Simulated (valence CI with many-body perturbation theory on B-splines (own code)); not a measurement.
**Mt V: electric-dipole lines**

Calculated by valence CI with perturbative core correlation (CI+MBPT): five valence electrons over a frozen Dirac-Fock core [Rn] 5f14, radial functions for each j: 7 s, 7 p, 8 d, 6 f, 4 g, 1 h, with the one-electron correlation potential Σ1 (screened to all orders), the two-electron term Σ2, the three-electron term Σ3, Breit, model QED; selected single and double excitations, second order for the rest (own B-spline code, finite nucleus).

No measured spectrum was set against this ion. As an estimate, terms of the open shell hold to 2 to 4 % of their energy, and close levels can change places; different configurations can be misplaced against each other by 1,000 to 8,000 cm⁻¹. Among the levels kept, up to 2000 cm⁻¹ of a level comes from second order outside the variational space, and about a tenth of that is noise between levels of different J, which matters for small intervals.

Lines 201 to 250 of 562 in falling wavelength, among levels below 164550 cm⁻¹, chosen from the strongest by gf and those to the six lowest levels. Wavelengths and rates use the calculated energies, so an error of 2000 cm⁻¹ moves a line at 991.3 Å by 2 % and its rate by three times that or more. Electric multipoles are in the length gauge, E1 and E2 with the static RPA response of the core. Weak lines are less certain than strong ones. Lines between different terms over intervals too small for the method are left out, as are lines whose strength nearly cancels. Where a level lies close to another of its J and parity, the split of strength between their lines is uncertain. The highest levels of a list are the least certain.

Levels are named by their leading jj configuration (3d3/2^4 stands for four electrons in 3d with j = 3/2), which in mixed levels can hold well under half, so a name can repeat and another be missing. Letters in brackets count levels of one name in rising energy.

```tsv
λ vac (Å)	Upper	Lower	A (s⁻¹)	S (a.u.) with core polarisation	S without
991.3	(6d3/2^2 6d5/2^2 7p1/2) J=1/2 [a]	(6d3/2^3 6d5/2^2) J=3/2 [a]	1.02e+08	9.85e-02	1.33e-01
989.4	(6d3/2^2 6d5/2^2 7p1/2) J=9/2 [b]	(6d3/2^3 6d5/2^2) J=7/2 [b]	1.48e+08	7.09e-01	9.52e-01
987.7	(6d3/2^2 6d5/2^2 7p1/2) J=11/2 [a]	(6d3/2^3 6d5/2^2) J=9/2	2.71e+08	1.55e+00	2.07e+00
986.1	(6d3/2^2 6d5/2^2 7p1/2) J=9/2 [a]	(6d3/2^3 6d5/2^2) J=7/2 [a]	1.94e+08	9.20e-01	1.23e+00
986.1	(6d3/2 6d5/2^3 7p1/2) J=7/2 [a]	(6d3/2^2 6d5/2^3) J=7/2 [b]	8.13e+07	3.08e-01	4.08e-01
985.6	(6d3/2 6d5/2^3 7p1/2) J=7/2 [b]	(6d3/2^3 6d5/2 7s) J=5/2 [b]	1.61e+08	6.08e-01	8.26e-01
984.1	(6d3/2^2 6d5/2^2 7p1/2) J=9/2 [d]	(6d3/2^2 6d5/2^3) J=11/2	7.01e+07	3.30e-01	4.41e-01
977.1	(6d3/2^2 6d5/2^2 7p1/2) J=5/2 [c]	(6d3/2^3 6d5/2^2) J=7/2 [b]	1.12e+08	3.09e-01	4.13e-01
976.4	(6d3/2 6d5/2^3 7p1/2) J=11/2 [b]	(6d3/2^2 6d5/2^2 7s) J=9/2 [b]	2.12e+08	1.17e+00	1.54e+00
969.6	(6d3/2^2 6d5/2^2 7p1/2) J=3/2 [b]	(6d3/2^3 6d5/2 7s) J=3/2 [a]	1.13e+08	2.03e-01	2.74e-01
967.8	(6d3/2^2 6d5/2 7s 7p1/2) J=7/2 [b]	(6d3/2^3 6d5/2 7s) J=5/2 [b]	9.13e+07	3.27e-01	4.49e-01
964.3	(6d3/2^2 6d5/2^2 7p1/2) J=7/2 [c]	(6d3/2^3 6d5/2 7s) J=5/2 [a]	1.13e+08	4.00e-01	5.38e-01
964.2	(6d3/2 6d5/2^3 7p1/2) J=11/2 [a]	(6d3/2^2 6d5/2^3) J=9/2 [b]	5.77e+07	3.06e-01	3.99e-01
953.0	(6d3/2^2 6d5/2^2 7p1/2) J=9/2 [c]	(6d3/2^3 6d5/2^2) J=7/2 [b]	6.62e+07	2.83e-01	3.78e-01
950.9	(6d3/2 6d5/2^3 7p1/2) J=7/2 [a]	(6d3/2^2 6d5/2^3) J=9/2 [a]	2.66e+08	9.04e-01	1.22e+00
950.4	(6d3/2^2 6d5/2^2 7p1/2) J=9/2 [b]	(6d3/2^3 6d5/2^2) J=11/2	1.50e+08	6.37e-01	8.64e-01
948.5	(6d3/2^2 6d5/2^2 7p1/2) J=3/2 [a]	(6d3/2^3 6d5/2^2) J=5/2 [a]	1.15e+08	1.93e-01	2.70e-01
945.4	(6d3/2 6d5/2^3 7p1/2) J=9/2 [b]	(6d3/2^2 6d5/2^3) J=9/2 [b]	9.71e+07	4.05e-01	5.40e-01
944.4	(6d3/2^2 6d5/2 7s 7p1/2) J=5/2 [d]	(6d3/2^3 6d5/2 7s) J=7/2 [b]	2.36e+08	5.89e-01	7.83e-01
943.6	(6d3/2^2 6d5/2^2 7p1/2) J=7/2 [c]	(6d3/2^3 6d5/2^2) J=9/2	8.48e+07	2.81e-01	3.70e-01
942.2	(6d3/2^2 6d5/2^2 7p1/2) J=13/2	(6d3/2^3 6d5/2^2) J=11/2	2.91e+08	1.68e+00	2.22e+00
941.1	(6d3/2^3 6d5/2 7p1/2) J=3/2 [b]	(6d3/2^4 6d5/2) J=5/2	5.77e+08	9.50e-01	1.27e+00
940.4	(6d3/2^2 6d5/2 7s 7p1/2) J=7/2 [b]	(6d3/2^2 6d5/2^3) J=5/2 [c]	1.12e+08	3.67e-01	4.88e-01
939.9	(6d3/2^3 6d5/2 7p1/2) J=7/2 [a]	(6d3/2^4 6d5/2) J=5/2	5.60e+07	1.83e-01	2.44e-01
939.6	(6d3/2 6d5/2^2 7s 7p1/2) J=9/2	(6d3/2^2 6d5/2^2 7s) J=11/2 [a]	1.34e+08	5.48e-01	7.42e-01
938.0	(6d3/2^2 6d5/2 7s 7p1/2) J=9/2 [a]	(6d3/2^3 6d5/2 7s) J=7/2 [a]	2.72e+08	1.11e+00	1.50e+00
936.7	(6d3/2^2 6d5/2^2 7p1/2) J=5/2 [a]	(6d3/2^3 6d5/2^2) J=5/2 [a]	4.42e+07	1.08e-01	1.42e-01
936.0	(6d3/2^2 6d5/2 7s 7p1/2) J=5/2 [a]	(6d3/2^3 6d5/2 7s) J=3/2 [a]	1.44e+08	3.50e-01	4.78e-01
932.8	(6d3/2^2 6d5/2^2 7p1/2) J=7/2 [d]	(6d3/2^3 6d5/2^2) J=9/2	1.46e+08	4.66e-01	6.29e-01
928.4	(6d3/2^2 6d5/2^2 7p1/2) J=9/2 [c]	(6d3/2^3 6d5/2^2) J=9/2	1.88e+08	7.41e-01	9.83e-01
928.3	(6d3/2^2 6d5/2^2 7p1/2) J=3/2 [b]	(6d3/2^3 6d5/2^2) J=3/2 [a]	5.75e+07	9.08e-02	1.17e-01
926.3	(6d3/2 6d5/2^3 7p1/2) J=9/2 [b]	(6d3/2^2 6d5/2^2 7s) J=9/2 [a]	1.50e+08	5.90e-01	7.73e-01
924.1	(6d3/2^2 6d5/2 7s 7p1/2) J=5/2 [a]	(6d3/2^3 6d5/2^2) J=7/2 [a]	3.01e+07	7.04e-02	1.00e-01
924.0	(6d3/2^3 6d5/2 7p3/2) J=11/2	(6d3/2^2 6d5/2^2 7s) J=9/2 [a]	6.41e+07	2.99e-01	3.57e-01
923.3	(6d3/2^2 6d5/2^2 7p1/2) J=5/2 [c]	(6d3/2^3 6d5/2 7s) J=3/2 [a]	3.30e+07	7.69e-02	1.00e-01
922.4	(6d3/2^2 6d5/2^2 7p1/2) J=9/2 [b]	(6d3/2^3 6d5/2^2) J=7/2 [a]	2.69e+08	1.04e+00	1.37e+00
919.9	(6d3/2^3 6d5/2 7p3/2) J=5/2 [a]	(6d3/2^2 6d5/2^3) J=7/2 [a]	1.98e+08	4.58e-01	6.22e-01
919.0	(6d3/2^2 6d5/2^2 7p1/2) J=7/2 [a]	(6d3/2^3 6d5/2^2) J=5/2 [a]	2.53e+08	7.76e-01	1.03e+00
917.2	(6d3/2 6d5/2^3 7p1/2) J=9/2 [a]	(6d3/2^2 6d5/2^3) J=11/2	2.16e+08	8.21e-01	1.12e+00
916.8	(6d3/2^2 6d5/2^2 7p1/2) J=9/2 [c]	(6d3/2^3 6d5/2^2) J=11/2	2.54e+08	9.64e-01	1.29e+00
916.6	(6d3/2^2 6d5/2^2 7p1/2) J=7/2 [d]	(6d3/2^3 6d5/2^2) J=5/2 [b]	2.93e+08	8.90e-01	1.18e+00
916.3	(6d3/2^2 6d5/2^2 7p1/2) J=7/2 [f]	(6d3/2^3 6d5/2 7s) J=7/2 [a]	2.31e+08	7.01e-01	9.25e-01
916.2	(6d3/2^2 6d5/2 7s 7p1/2) J=5/2 [b]	(6d3/2^3 6d5/2 7s) J=7/2 [a]	1.21e+08	2.75e-01	3.56e-01
916.0	(6d3/2^2 6d5/2^2 7p1/2) J=7/2 [e]	(6d3/2^3 6d5/2^2) J=7/2 [b]	4.12e+08	1.25e+00	1.65e+00
914.6	(6d3/2 6d5/2^3 7p1/2) J=13/2	(6d3/2^2 6d5/2^3) J=13/2	5.12e+08	2.71e+00	3.67e+00
912.8	(6d3/2 6d5/2^3 7p1/2) J=9/2 [a]	(6d3/2^3 6d5/2 7s) J=7/2 [b]	1.58e+08	5.93e-01	7.93e-01
911.8	(6d3/2^2 6d5/2^2 7p1/2) J=7/2 [e]	(6d3/2^3 6d5/2 7s) J=5/2 [a]	1.08e+08	3.23e-01	4.28e-01
911.7	(6d3/2^2 6d5/2^2 7p1/2) J=5/2 [c]	(6d3/2^3 6d5/2^2) J=7/2 [a]	8.84e+07	1.98e-01	2.59e-01
911.5	(6d3/2^2 6d5/2^2 7p1/2) J=1/2 [b]	(6d3/2^3 6d5/2^2) J=3/2 [a]	7.20e+08	5.38e-01	7.15e-01
911.0	(6d3/2 6d5/2^3 7p1/2) J=11/2 [b]	(6d3/2^2 6d5/2^3) J=9/2 [b]	1.74e+08	7.79e-01	1.00e+00
```

Time and hardware: the calculation behind this needed 15 min of wall time on one thread of Arm Neoverse V1. The host was shared with other jobs, which can slow a run.
